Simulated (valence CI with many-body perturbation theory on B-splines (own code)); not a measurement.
**Valence orbitals of Ac¹⁸⁺**

Level of theory: configuration interaction combined with many-body perturbation theory (CI+MBPT): three valence electrons over a frozen Dirac-Fock core [Xe] 4f14, a basis of 9 s, 9 p, 10 d, 8 f, 5 g, 3 h, 1 i functions for each j, with the one-electron correlation potential Σ1, the two-electron term Σ2, the three-electron term Σ3, Breit, model QED; selected CI, second order for the rest (own B-spline code, finite nucleus).

No measured spectrum was set against this ion. As an estimate, terms of the open shell hold to 2 to 4 % of their energy, and close levels can change places. The list stops below the first excitations out of the core. Only levels of the ground parity were solved; by the run's estimate the other parity begins above the list, which can be wrong where configurations are misplaced.

These are the spectroscopic orbitals of the CI (the correlating ones are not listed), shaped by the core and the other valence electrons. h is the expectation value of the core's Dirac-Fock operator, without the valence repulsion; Σ1 is computed up to l = 3 at one energy for each symmetry, that of its lowest orbital but kept below the first core excitation, so for empty shells it is not the orbital's own correlation shift; Breit and QED include the response of the core.

```
Orbital  h (hartree)  Σ1 (cm⁻¹)  Breit (cm⁻¹)  QED (cm⁻¹)  ⟨r⟩ (bohr)
  6s1/2      -13.283     -13903          1716        1565       1.258
  7s1/2      -8.4626      -5123           870         784       1.971
  8s1/2       -5.887      -2596           494         451       2.840
  6p1/2      -12.319     -12343          2626        93.7       1.320
  7p1/2      -7.9595      -4925          1369        50.0       2.057
  8p1/2      -5.5896      -2576           788        29.6       2.953
  6p3/2      -11.616      -9591          1260         190       1.406
  7p3/2      -7.5964      -4083           679         102       2.159
  8p3/2      -5.3756      -2197           460        61.1       3.074
  5d3/2      -17.275     -17918          2103        -400      0.8402
  6d3/2      -10.092      -7318           885        -116       1.528
  7d3/2      -6.7733      -3541           481       -60.5       2.341
  5d5/2      -16.961     -16770          1025        -229      0.8587
  6d5/2      -9.9575      -7205           488       -54.8       1.551
  7d5/2      -6.7006      -3517           278       -27.7       2.369
  5f5/2       -12.81     -26671         -29.4        -256       1.003
  6f5/2       -8.155      -7846          55.8        -101       1.772
  5f7/2      -12.749     -24011          -417        -207       1.010
  6f7/2      -8.1222      -7440          -125       -79.6       1.781
  5g7/2      -9.3241                     -250       -75.3       1.252
  5g9/2      -9.3254                     -311       -70.4       1.253
```

Among the shells of the start configuration 5d3, Σ1 is largest in size for 5d3/2, where it is 0.47 % of h.

Lowest root of each symmetry, sizes in configuration state functions:

```json
{"J": "1/2", "Parity": "even", "Roots": "2", "Reference": "40", "Variational": "3367", "Second order": "9672", "Change by selected CI (cm⁻¹)": "-2270", "Change by second order (cm⁻¹)": "-2"}
{"J": "3/2", "Parity": "even", "Roots": "6", "Reference": "71", "Variational": "7585", "Second order": "33644", "Change by selected CI (cm⁻¹)": "-2252", "Change by second order (cm⁻¹)": "-1"}
{"J": "5/2", "Parity": "even", "Roots": "6", "Reference": "85", "Variational": "9459", "Second order": "45596", "Change by selected CI (cm⁻¹)": "-1534", "Change by second order (cm⁻¹)": "-1"}
{"J": "7/2", "Parity": "even", "Roots": "3", "Reference": "80", "Variational": "7577", "Second order": "30791", "Change by selected CI (cm⁻¹)": "-2053", "Change by second order (cm⁻¹)": "-3"}
{"J": "9/2", "Parity": "even", "Roots": "3", "Reference": "68", "Variational": "6759", "Second order": "33356", "Change by selected CI (cm⁻¹)": "-2305", "Change by second order (cm⁻¹)": "-4"}
{"J": "11/2", "Parity": "even", "Roots": "1", "Reference": "44", "Variational": "4712", "Second order": "26331", "Change by selected CI (cm⁻¹)": "-2506", "Change by second order (cm⁻¹)": "-4"}
```

The calculation behind this took 71 s of wall time on one thread of Arm Neoverse V2. The host was shared, so the time is rough.
